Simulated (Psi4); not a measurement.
Cl2La, charge -1, singlet, at a GFN2-xTB geometry of the parent state (such geometries of metal compounds can be far from the true shape) (the multiplicity is a formal guess) (core potentials on La) (a gas-phase anion, which may not be bound at this level); M06-2X/def2-SVP (Psi4).

The Psi4 input:
```
memory 2 GB

molecule {
-1 1
  La    0.36485616   -0.02410135    0.43097571
  Cl    0.88248530    0.35302679   -1.96996053
  Cl   -2.10582653   -0.27221638    0.52492433
}

set basis def2-svp

energy('m06-2x')
print_variables()
```

Task: What does Psi4 print? Leave out banner, timings and long lists.

Result: 
```
   => Loading Basis Set <=

    Name: DEF2-SVP
    Role: ORBITAL
    Keyword: BASIS

    !!!  WARNING: ECP capability is in beta. Please check occupations closely.  !!!

         ---------------------------------------------------------
                                   SCF
               by Justin Turney, Rob Parrish, Andy Simmonett
                          and Daniel G. A. Smith
                              RKS Reference
         ---------------------------------------------------------

  ==> Geometry <==

    Molecular point group: cs
    Full point group: Cs

    Geometry (in Angstrom), charge = -1, multiplicity = 1:

       Center              X                  Y                   Z               Mass
    ------------   -----------------  -----------------  -----------------  -----------------
         LA          -0.385653149814    -0.328471824029     0.000000000000   138.906356300000
         CL           2.044230587897    -0.848400098229     0.000000000000    34.968852682000
         CL          -0.512305182069     2.153184805866     0.000000000000    34.968852682000

  Running in cs symmetry.

  Rotational constants: A =      0.15837  B =      0.06202  C =      0.04457 [cm^-1]
  Rotational constants: A =   4747.77674  B =   1859.36337  C =   1336.10640 [MHz]
  Nuclear repulsion =  118.434481669532545

  Charge       = -1
  Multiplicity = 1
  Electrons    = 46
  Nalpha       = 23
  Nbeta        = 23

  ==> Algorithm <==

  SCF Algorithm Type is DF.
  DIIS enabled.
  MOM disabled.
  Fractional occupation disabled.
  Guess Type is SAD.
  Energy threshold   = 1.00e-06
  Density threshold  = 1.00e-06
  Integral threshold = 1.00e-12

  ==> Primary Basis <==

  Basis Set: DEF2-SVP
    Blend: DEF2-SVP
    Number of shells: 28
    Number of basis functions: 68
    Number of Cartesian functions: 75
    Spherical Harmonics?: true
    Max angular momentum: 3

  Core potential: DEF2-SVP
    Number of shells: 4
    Number of ECP primitives: 10
    Number of ECP core electrons: 46
    Max angular momentum: 3

  ==> DFT Potential <==

   => LibXC <=

    Version 7.1.2
    S. Lehtola, C. Steigemann, M. J. T. Oliveira, and M. A. L. Marques,  SoftwareX 7, 1–5 (2018) (10.1016/j.softx.2017.11.002)

   => Composite Functional: M06-2X <=

    Hybrid M06-2X Meta-GGA XC Functional  (10.1007/s00214-007-0310-x)
    Y. Zhao and D. G. Truhlar,  Theor. Chem. Acc., 120, 215, 2008

    Deriv               =              1
    GGA                 =           TRUE
    Meta                =           TRUE

    Exchange Hybrid     =           TRUE
    MP2 Hybrid          =          FALSE

   => Exchange Functionals <=

    1.0000   XC_HYB_MGGA_X_M06_2X

   => Exact (HF) Exchange <=

    0.5400               HF

   => Correlation Functionals <=

    1.0000   XC_MGGA_C_M06_2X

   => LibXC Density Thresholds  <==

    XC_MGGA_C_M06_2X:  1.00E-12
    XC_HYB_MGGA_X_M06_2X:  1.00E-15

   => Molecular Quadrature <=

    Radial Scheme          =       TREUTLER
    Pruning Scheme         =           NONE
    Nuclear Scheme         =       TREUTLER

    Blocking Scheme        =         OCTREE
    BS radius alpha        =              1
    Pruning alpha          =              1
    Radial Points          =             75
    Spherical Points       =            302
    Total Points           =          65506
    Total Blocks           =            581
    Max Points             =            256
    Max Functions          =             63
    Weights Tolerance      =       1.00E-15

   => Loading Basis Set <=

    Name: (DEF2-SVP AUX)
    Role: JKFIT
    Keyword: DF_BASIS_SCF

  ==> Integral Setup <==

  SCF_SUBTYPE=INCORE selected. In-core MEM_DF algorithm will be used.
  Using in-core AOs.

  ==> MemDFJK: Density-Fitted J/K Matrices <==

    J tasked:                   Yes
    K tasked:                   Yes
    wK tasked:                   No
    Algorithm:                 Core
    Schwarz Cutoff:           1E-12
    Mask sparsity (%):       3.9360
    Fitting Condition:        1E-10

   => Auxiliary Basis Set <=

  Basis Set: (DEF2-SVP AUX)
    Blend: DEF2-UNIVERSAL-JKFIT
    Number of shells: 121
    Number of basis functions: 483
    Number of Cartesian functions: 651
    Spherical Harmonics?: true
    Max angular momentum: 6

  Minimum eigenvalue in the overlap matrix is 9.9814381700E-03.
  Reciprocal condition number of the overlap matrix is 2.6898345854E-03.
    Using symmetric orthogonalization.

  ==> Pre-Iterations <==

  SCF Guess: Superposition of Atomic Densities via on-the-fly atomic UHF (no occupation information).

   -------------------------
    Irrep   Nso     Nmo
   -------------------------
     A'        48      48
     A"        20      20
   -------------------------
    Total      68      68
   -------------------------

  ==> Iterations <==

                           Total Energy        Delta E     RMS |[F,P]|

   @DF-RKS iter SAD:  -951.47478279162260   -9.51475e+02   0.00000e+00
   @DF-RKS iter   1:  -951.67325985734260   -1.98477e-01   6.95882e-03 ADIIS/DIIS
   @DF-RKS iter   2:  -951.70655883240238   -3.32990e-02   6.11392e-03 ADIIS/DIIS
   @DF-RKS iter   3:  -951.76284000724979   -5.62812e-02   6.17372e-04 ADIIS/DIIS
   @DF-RKS iter   4:  -951.76371021632247   -8.70209e-04   1.67606e-04 ADIIS/DIIS
   @DF-RKS iter   5:  -951.76379184377379   -8.16275e-05   6.23886e-05 DIIS
   @DF-RKS iter   6:  -951.76380163794738   -9.79417e-06   1.40262e-05 DIIS
   @DF-RKS iter   7:  -951.76380247016255   -8.32215e-07   3.02091e-06 DIIS
   @DF-RKS iter   8:  -951.76380253336561   -6.32031e-08   8.03619e-07 DIIS
  Energy and wave function converged.

  ==> Post-Iterations <==

   Electrons on quadrature grid:
      Ntotal   =   45.9999520624 ; deviation = -4.794e-05

    Orbital Energies [Eh]
    ---------------------

    Doubly Occupied:

       1Ap  -102.460843     2Ap  -102.460834     3Ap    -9.631812
       4Ap    -9.631808     5Ap    -7.354928     6Ap    -7.354922
       1App   -7.354007     2App   -7.354005     7Ap    -7.353900
       8Ap    -7.353886     9Ap    -1.467944    10Ap    -0.830173
      11Ap    -0.813354     3App   -0.772162    12Ap    -0.698286
      13Ap    -0.684846    14Ap    -0.258037    15Ap    -0.253071
      16Ap    -0.240597     4App   -0.239566     5App   -0.236378
      17Ap    -0.225323    18Ap    -0.009784

    Virtual:

       6App    0.103808    19Ap     0.106630    20Ap     0.116559
       7App    0.143295     8App    0.146280    21Ap     0.152865
      22Ap     0.162948    23Ap     0.191802    24Ap     0.212453
       9App    0.276679    10App    0.276993    25Ap     0.280055
      26Ap     0.291117    27Ap     0.298191    11App    0.493137
      28Ap     0.533673    29Ap     0.575656    30Ap     0.627815
      12App    0.635552    13App    0.636073    14App    0.647651
      31Ap     0.650596    32Ap     0.705766    33Ap     0.712912
      34Ap     0.838778    35Ap     0.859932    36Ap     0.896010
      15App    1.006503    37Ap     1.013801    38Ap     1.014926
      16App    1.023102    39Ap     1.046128    17App    1.061039
      40Ap     1.063840    18App    1.066955    41Ap     1.118631
      42Ap     1.159817    43Ap     1.204806    19App    1.213486
      20App    1.214658    44Ap     1.257643    45Ap     1.490800
      46Ap     1.588863    47Ap    11.521389    48Ap    33.455877

    Final Occupation by Irrep:
             Ap   App
    DOCC [    18,    5 ]
    NA   [    18,    5 ]
    NB   [    18,    5 ]

  @DF-RKS Final Energy:  -951.76380253336561

   => Energetics <=

    Nuclear Repulsion Energy =            118.4344816695325449
    One-Electron Energy =               -1566.9168902463150062
    Two-Electron Energy =                 525.6732736438210623
    DFT Exchange-Correlation Energy =     -28.9546676004041572
    Empirical Dispersion Energy =           0.0000000000000000
    VV10 Nonlocal Energy =                  0.0000000000000000
    Total Energy =                       -951.7638025333656060

Computation Completed

Properties will be evaluated at   0.000000,   0.000000,   0.000000 [a0]

Properties computed using the SCF density matrix

 Multipole Moments:

 ------------------------------------------------------------------------------------
     Multipole            Electronic (a.u.)      Nuclear  (a.u.)        Total (a.u.)
 ------------------------------------------------------------------------------------

 L = 1.  Multiply by 2.5417464519 to convert [e a0] to [Debye]
 Dipole X            :        -40.5519229           41.1970637            0.6451407
 Dipole Y            :        -34.5394472           35.0887181            0.5492709
 Dipole Z            :          0.0000000            0.0000000            0.0000000
 Magnitude           :                                                    0.8472928

 ------------------------------------------------------------------------------------

  Variable Map:
  ----------------------------------------------------------------------------
  "CURRENT ENERGY"              =>    -951.763802533366
  "CURRENT REFERENCE ENERGY"    =>    -951.763802533366
  "DD SOLVATION ENERGY"         =>       0.000000000000
  "DFT FUNCTIONAL TOTAL ENERGY" =>    -951.763802533366
  "DFT TOTAL ENERGY"            =>    -951.763802533366
  "DFT VV10 ENERGY"             =>       0.000000000000
  "DFT XC ENERGY"               =>     -28.954667600404
  "GRID ELECTRONS ALPHA"        =>      22.999976031207
  "GRID ELECTRONS BETA"         =>      22.999976031207
  "GRID ELECTRONS TOTAL"        =>      45.999952062414
  "NUCLEAR REPULSION ENERGY"    =>     118.434481669533
  "ONE-ELECTRON ENERGY"         =>   -1566.916890246315
  "PCM POLARIZATION ENERGY"     =>       0.000000000000
  "PE ENERGY"                   =>       0.000000000000
  "SCF ITERATION ENERGY"        =>    -951.763802533366
  "SCF ITERATIONS"              =>       8.000000000000
  "SCF TOTAL ENERGY"            =>    -951.763802533366
  "TWO-ELECTRON ENERGY"         =>     525.673273643821
  "XC GRID RADIAL POINTS"       =>      75.000000000000
  "XC GRID SPHERICAL POINTS"    =>     302.000000000000
  "XC GRID TOTAL POINTS"        =>   65506.000000000000

  Array Variable Map:
  ----------------------------------------------------------------------------
  "CURRENT DIPOLE"              =>       0.645140741665 ... 0.000000000000 1 by 3
  "SCF DIPOLE"                  =>       0.645140741665 ... 0.000000000000 1 by 3
  "SCF TOTAL ENERGIES"          =>    -951.474782791623 ... -951.763802533366 1 by 9
```
